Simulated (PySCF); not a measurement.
Compound: RuCp(CO)2Br, C7H5BrO2Ru (singlet state).
Bonds: Ru1–C2, Ru1–C3, Ru1–C4, Ru1–C5, Ru1–C6, Ru1–C12, Ru1–C14, Ru1–Br16, C2–C3, C2–C6, C3–C4, C4–C5, C5–C6, C12–O13, C14–O15. Hydrogens: H7 on C2; H8 on C3; H9 on C4; H10 on C5; H11 on C6.

Computed by this run: PySCF, PBE0-D3(BJ)/def2-SVP geometry optimisation, gas phase, def2 core potentials past Kr; density fitting, grid level 1; the optimiser is geomeTRIC in internal coordinates, started from a GFN2-xTB structure with every atom displaced at random (about 0.03 Å).

Step 0: E = -84027.1913 eV
```
atom  x, y, z in Å  |  force x, y, z in eV/Å
Ru1     0.0263   -0.1392   -0.7876   -1.781   3.341   1.088
C2     -1.2712    0.0837    1.0889    1.129   0.014   0.261
C3     -0.2983    1.0841    1.0853    4.999   0.157   0.150
C4      1.1229    0.4397    1.0987   -8.351  -2.305  -0.927
C5      0.7774   -0.9921    1.0744    1.599   1.083   1.159
C6     -0.6262   -1.1537    1.1137   -0.072  -1.827   0.433
H7     -2.2816    0.2632    1.2564   -2.104   0.177  -0.114
H8     -0.3457    2.1708    1.2279   -0.577  -0.206  -0.397
H9      1.9778    0.9285    1.3079    3.377   1.701   0.336
H10     1.5225   -1.7464    1.3011   -0.035  -0.442  -0.345
H11    -1.1420   -2.1319    1.2408    0.391   0.671  -0.475
C12     1.4597   -0.1083   -1.9033   -5.386  -0.648   4.144
O13     2.2924   -0.0889   -2.6052    6.355   0.250  -5.095
C14    -0.8438    1.2266   -1.8861    2.497  -4.200   2.577
O15    -1.2692    2.0187   -2.5345   -1.764   3.027  -2.197
Br16   -1.1354   -1.8888   -2.0121   -0.276  -0.792  -0.598
```

Step 1: E = -84028.3909 eV
```
atom  x, y, z in Å  |  force x, y, z in eV/Å
Ru1     0.0012   -0.1112   -0.7680   -0.634   0.919  -0.030
C2     -1.2593    0.1054    1.1194   -0.521   0.030   0.130
C3     -0.2505    1.1053    1.0876    1.525  -0.596   0.155
C4      1.0177    0.4201    1.0953   -0.277   0.385   0.340
C5      0.7854   -1.0007    1.1085    0.106   0.388   0.686
C6     -0.6243   -1.1633    1.1332    0.088  -0.328   0.271
H7     -2.3249    0.2967    1.2535    0.013  -0.144  -0.337
H8     -0.3005    2.1901    1.1792   -0.417  -0.034  -0.221
H9      1.9552    0.9450    1.2742    0.200  -0.155  -0.389
H10     1.5410   -1.7669    1.2845   -0.110  -0.029  -0.285
H11    -1.1287   -2.1239    1.1990   -0.129  -0.037  -0.246
C12     1.4825   -0.1026   -1.9127   -1.126  -0.285   0.687
O13     2.3751   -0.0766   -2.6115    0.955   0.060  -0.644
C14    -0.8340    1.1825   -1.8366    0.698  -1.075   0.311
O15    -1.3023    1.9993   -2.4681   -0.574   0.831  -0.484
Br16   -1.1680   -1.9332   -2.0711    0.202   0.071   0.057
```

Task: Estimate the geometry and energy of step 2. (The exact step hangs on the optimiser's Hessian estimate; all steps are aligned on step 1, rigid shifts and turns removed.)

Result: E = -84028.5284 eV, largest force 0.602 eV/Å
```
atom  x, y, z in Å  |  force x, y, z in eV/Å
Ru1    -0.0082   -0.0925   -0.7486   -0.308   0.230  -0.121
C2     -1.2665    0.1049    1.1210    0.058  -0.042   0.082
C3     -0.2191    1.0845    1.0951   -0.067   0.400   0.150
C4      1.0321    0.4272    1.1011    0.427  -0.010   0.424
C5      0.7817   -0.9834    1.1443   -0.004  -0.256   0.331
C6     -0.6309   -1.1689    1.1477    0.246   0.135   0.187
H7     -2.3407    0.2948    1.1974    0.192  -0.039  -0.202
H8     -0.3002    2.1678    1.1498   -0.303   0.063  -0.145
H9      1.9966    0.9396    1.2122   -0.190  -0.257  -0.243
H10     1.5326   -1.7582    1.2814   -0.016  -0.085  -0.219
H11    -1.1398   -2.1297    1.1630   -0.027  -0.046  -0.131
C12     1.4698   -0.1027   -1.8940    0.080  -0.162  -0.117
O13     2.3840   -0.0778   -2.5833   -0.155   0.000   0.156
C14    -0.8360    1.1749   -1.8259   -0.014   0.098  -0.204
O15    -1.3355    1.9998   -2.4407   -0.048  -0.027   0.034
Br16   -1.1543   -1.9142   -2.0540    0.129  -0.001   0.019
```

The energy changes by -0.1375 eV. The first-order estimate −F·Δx gives -0.2349 eV and the mean of the old and new forces, exact on a quadratic surface, -0.1365 eV. The step makes an angle of 62° with the force vector and moves no atom by more than 0.075 Å.

What follows is the cost of the whole optimisation. The run took 23 min of wall time on an AMD EPYC with one thread, shared host with 64 logical CPUs at a one-minute load of 53, and the process peaked at 1.2 GiB of memory.
